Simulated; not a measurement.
Results at the PBE0-D4/def2-TZVP geometry: LUMO energy (ωB97M-V/def2-TZVPP) 1.87 eV; HOMO–LUMO gap (PBE0/def2-TZVPP) 6.28 eV; LUMO energy (PBE0/def2-TZVPP) -0.09 eV.

Each molecule was computed in one conformer, which needn't be the lowest.

Q: Which molecule gave them?
A. `[OH][AlH][CH2]O[SiH3]`
B. `C=C(C)[SeH]`
C. `C=C(F)BC`
D. `CC(=S)CCl`

A: B. The others give `C=C(F)BC`: 0.05, 5.95, -1.98; `[OH][AlH][CH2]O[SiH3]`: 1.01, 6.59, -0.76; `CC(=S)CCl`: -0.22, 4.31, -2.38.

Wall times of runs on species here: PBE0-D4/def2-TZVP vibrational analysis (2 runs), 59 s to 2.6 min each. They ran on 4 threads of Arm Neoverse V1 or Intel Xeon 6975P-C. Shared hosts; development build.
